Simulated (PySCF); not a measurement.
Compound: C5H14N2Si.
Atom-mapped SMILES: `[CH3:1][SiH:2]([CH3:3])[NH:4][NH:5][CH:6]1[CH2:7][CH2:8]1`

Geometry (GFN2-xTB, Å), atoms numbered from 1 in this order:
```
atom  x, y, z in Å
C1     2.9528   -0.7180   -1.0174
Si2    1.5158    0.2378   -0.2404
C3     1.9272    0.8737    1.5033
N4     0.2578   -0.9343   -0.0340
N5    -0.9268   -0.7327    0.7240
C6    -1.7767    0.3008    0.2029
C7    -3.2360    0.2079    0.5252
C8    -2.7556   -0.1029   -0.8592
H9     3.2254   -1.5860   -0.4265
H10    3.8279   -0.0823   -1.0965
H11    2.7080   -1.0620   -2.0165
H12    1.1947    1.4057   -1.0922
H13    2.0958    0.0525    2.1948
H14    1.1250    1.4861    1.9059
H15    2.8247    1.4843    1.4953
H16    0.0528   -1.5637   -0.7980
H17   -0.6356   -0.5007    1.6707
H18   -1.3327    1.2945    0.1226
H19   -3.7828    1.1225    0.6938
H20   -3.5484   -0.6187    1.1429
H21   -2.9701    0.5930   -1.6553
H22   -2.7537   -1.1381   -1.1614
```

Definitions: NICS(0) = −σiso at the ring centroid; NICS(1) = −σiso and NICS(1)zz = −σzz at ±1 Å along the ring normal z. Level: GIAO PBE0/pcSseg-1 (PySCF, non-relativistic, gas phase) on the GFN2-xTB geometry, one conformer.

Ring bond lengths (Å), with Mayer bond orders in brackets: C6–C7 1.497 (0.96), C7–C8 1.498 (0.99), C8–C6 1.500 (0.95).

**Question.** Give the NICS values of each ring in ppm.

**Answer.** 
```json
{"ring": "C6–C7–C8", "type": "3-membered carbocycle; formal bonds all single", "NICS(0)": "-42.6", "NICS(1), two faces": "-8.0 / -9.5", "NICS(1)zz, two faces": "-19.1 / -23.8", "rms pucker (Å)": "0.00", "centre to ring atoms, mean (Å)": "0.87"}
```

**Question.** What do they say, and how far can they be read as aromaticity?

**Answer.** 
- C6–C7–C8: mean NICS(1)zz -21.4 ppm, shielded. C6, C7, C8 have four or more neighbours; no verdict on aromaticity is drawn. The two faces differ by 4.7 ppm, so no symmetry operation interchanges them. NICS(0) lies 34 ppm below the mean NICS(1).

**Question.** List the ring angles and the Hirshfeld charges of the ring atoms.

**Answer.** 
- C6–C7–C8: C6 60.0° (-0.011 e), C7 60.1° (-0.094 e), C8 59.9° (-0.096 e); sum 180.0° against 180° for a flat convex ring.

The PBE0/pcSseg-1 NMR shielding run behind this (22 atoms in its input) needed 2 min of wall time on one thread (processor not recorded).
